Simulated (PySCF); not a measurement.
## Correlation energy of O⁺ (oxygen, charge +1)

[He] 2s2 2p2 3s1, high-spin 4P determinant (an excited configuration). Calculation: PySCF 2.14, in dyall-acv3z; the spin-free X2C one-electron Hamiltonian (Gaussian nucleus). Frozen: 1s2; 5 electrons correlated; the 18 highest virtual orbitals of each spin left out.

```csv
level,correlation energy (mhartree)
CCSD,-110.93
(T),-2.38
CCSD(T),-113.31
```

Diagnostics: T1 = 0.0088, D1 = 0.0245, largest double amplitude 0.115.

Is a single reference adequate?

Mostly. T1 lies below 0.03, but a double amplitude of this size points to a near-degeneracy that CCSD handles and MP2 describes poorly.
